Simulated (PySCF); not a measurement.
Ga(H)2(Me)(PH3) (CH₈GaP), SMILES P.[CH3][GaH2] (of its parts, which are bonded in the computed structure), neutral, multiplicity 1.

Geometry: r2SCAN-D4/def2-SVP. The structure was generated by enumeration; whether it is a known compound was not checked.

Level of theory: B3LYP/def2-TZVP run with PySCF.

Symmetry labels are those of the subgroup Cs that the program uses (full group Cs).

Task: List the valence orbital energies around the gap with their symmetry. (Estimate from the structure and the level; the computed values follow.)

Result: 
```json
[
 {"orbital": "HOMO−7", "symmetry": "A'", "energy (eV)": "-11.89"},
 {"orbital": "HOMO−6", "symmetry": "A\"", "energy (eV)": "-11.79"},
 {"orbital": "HOMO−5", "symmetry": "A'", "energy (eV)": "-11.78"},
 {"orbital": "HOMO−4", "symmetry": "A\"", "energy (eV)": "-10.38"},
 {"orbital": "HOMO−3", "symmetry": "A'", "energy (eV)": "-10.34"},
 {"orbital": "HOMO−2", "symmetry": "A'", "energy (eV)": "-8.41"},
 {"orbital": "HOMO−1", "symmetry": "A\"", "energy (eV)": "-7.45"},
 {"orbital": "HOMO", "symmetry": "A'", "energy (eV)": "-7.22"},
 {"orbital": "LUMO", "symmetry": "A'", "energy (eV)": "-0.38"},
 {"orbital": "LUMO+1", "symmetry": "A\"", "energy (eV)": "-0.26"},
 {"orbital": "LUMO+2", "symmetry": "A'", "energy (eV)": "-0.12"},
 {"orbital": "LUMO+3", "symmetry": "A'", "energy (eV)": "0.81"}
]
```
